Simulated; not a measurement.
Task: Predict a relaxed structure of GaMe2(PH2) (C₂H₈GaP), charge 0, singlet, at PBE0-D4/def2-SVP.

Result: 
```xyz
12

Ga    0.0257   -0.1166   -0.0947
C     1.5547    1.0774    0.2584
H     1.5597    1.9308   -0.4376
H     2.4949    0.5245    0.0945
H     1.5591    1.4612    1.2894
C    -1.1343   -0.7903    1.3491
H    -1.5866    0.0539    1.8951
H    -0.5278   -1.3539    2.0780
H    -1.9401   -1.4445    0.9876
P    -0.2733   -0.9101   -2.2638
H    -1.6958   -0.7783   -2.2542
H    -0.0361    0.3458   -2.9019
```
 This is one stationary point.

The PBE0-D4/def2-SVP relaxation behind this (12 atoms in its input) needed 24 s of wall time on 4 threads of Arm Neoverse V2. The host was shared, and the program was a development build.
